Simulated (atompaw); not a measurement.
## Building the PAW (atompaw) potential for La (PBE, scalar-relativistic).

atompaw 4.2.0.5 was run on this input:

```
La 57
GGA-PBE scalarrelativistic loggrid 2001 logderivrange -5 5 251
6 6 5 4 0 0
6 0 1.5
6 1 0
5 2 1
4 3 0
0 0 0
c
c
c
c
v
v
c
c
c
v
v
c
c
v
v
3
2.90 2.85 2.60 2.55
n
n
y
-0.1
n
y
2.3
n
custom polynom vanderbiltortho besselshape
bessel
1.75
2.90
2.90
2.90
2.90
2.35
1.30
1.30
PWSCFOUT
UPFDX 0.0125d0 UPFXMIN -7.d0 UPFZMESH 57.d0
END
```

Command:

```bash
atompaw < La.input > La.log
```

The program printed (summary file):

```
Completed calculations for La (AE)

 Exchange-correlation type: GGA, Perdew-Burke-Ernzerhof

 Radial integration grid is logarithmic
 r0 =   1.1779470E-04 h =   6.7142977E-03   n =      2001 rmax =   8.0000000E+01

 Scalar relativistic calculation

 AEatom converged in  30 iterations
   nz     =  57.00
   delta  =       7.803105608543E-15

 All Electron Orbital energies:
  n  l      occupancy      energy
  1  0      2.0000000E+00 -2.8484684E+03
  2  0      2.0000000E+00 -4.5361872E+02
  3  0      2.0000000E+00 -9.7185210E+01
  4  0      2.0000000E+00 -1.9789406E+01
  5  0      2.0000000E+00 -3.0649648E+00
  6  0      1.5000000E+00 -4.3695097E-01
  2  1      6.0000000E+00 -4.0656523E+02
  3  1      6.0000000E+00 -8.2162048E+01
  4  1      6.0000000E+00 -1.4904592E+01
  5  1      6.0000000E+00 -1.8501532E+00
  6  1      0.0000000E+00 -2.4276296E-01
  3  2      1.0000000E+01 -6.0584879E+01
  4  2      1.0000000E+01 -7.8375815E+00
  5  2      1.0000000E+00 -4.1844876E-01
  4  3      0.0000000E+00 -5.2340919E-01

 Total energy
   Total                    :   -16986.39441770393023

 ---
 Completed calculations for La (SC)

 Exchange-correlation type: GGA, Perdew-Burke-Ernzerhof

 Radial integration grid is logarithmic
 r0 =   1.1779470E-04 h =   6.7142977E-03   n =      2001 rmax =   8.0000000E+01

 Scalar relativistic calculation

 SCatom converged in   4 iterations
   nz     =  57.00
   delta  =       9.562390145869E-15

 Valence Electron Orbital energies:
  n  l      occupancy      energy
   5  0      2.0000000E+00 -3.0649648E+00
   6  0      1.5000000E+00 -4.3695097E-01
   5  1      6.0000000E+00 -1.8501532E+00
   6  1      0.0000000E+00 -2.4276297E-01
   5  2      1.0000000E+00 -4.1844876E-01
   4  3      0.0000000E+00 -5.2340919E-01

 Total energy
   Total                    :   -16986.39441769607583
   Valence                  :     -457.69094158140865

 PAW parameters:
       lmax =            3
         rc =    2.9011999821506667
        irc =         1507
   rc_shape =    2.8624997857512158
    rc_vloc =    2.6056732061462515
    rc_core =    2.5537101367227932
   Vloc: truncated form - Vps(r)=A.sin(qr)/r for r<rc
   Projector type: polynomial pseudization + Vanderbilt ortho.
   Bessel compensation charge shape zeroed at   2.8625E+00

 Number of basis functions     8
 No.   n  nodes  l      Energy         Cp coeff         Occ
  1    5    4    0   -0.3064965E+01 -0.3488189E+00  0.2000000E+01
  2    6    5    0   -0.4369510E+00  0.2930190E+02  0.1500000E+01
  3    5    3    1   -0.1850153E+01  0.8129970E+01  0.6000000E+01
  4    6    4    1   -0.2427630E+00  0.2210661E+03  0.0000000E+00
  5    5    2    2   -0.4184488E+00 -0.5581819E+02  0.1000000E+01
  6  999    3    2   -0.1000000E+00 -0.6146200E+01  0.0000000E+00
  7    4    0    3   -0.5234092E+00 -0.3589649E+00  0.0000000E+00
  8  999    1    3    0.2300000E+01 -0.4431981E+00  0.0000000E+00

 Eigenvalues of overlap operator (in the basis of projectors):
    1        1.52324641E-01
    2        1.03203289E+00
    3        1.52782221E+00
    4        1.62291059E+00
    5        7.17140416E+00
    6        1.34366493E+01
    7        1.13493688E+02
    8        1.53893246E+02

 Orbital leakage outside PAW augmentation regions
   orb  is_core?  %out_of_sphere
   1 0    T           0.00
   2 0    T           0.00
   3 0    T           0.00
   4 0    T           0.00
   5 0    F           1.53
   6 0    F          85.04
   2 1    T          -0.00
   3 1    T           0.00
   4 1    T           0.00
   5 1    F           5.57
   6 1    F          94.39
   3 2    T           0.00
   4 2    T           0.00
   5 2    F          41.59
   4 3    F           2.64

 Summary of PAW energies
   Total valence energy     :   -457.69094056207655
   Smooth energy            :     24.40916490951845
   One center               :   -482.10010547159499
   Smooth kinetic           :     12.73985049184840
   Vloc energy              :     10.07048512293176
   Smooth exch-corr         :     -7.34734184161535
   One-center xc            :   -398.69244825548674
```

The run took about 13 s on one core of a shared server CPU.
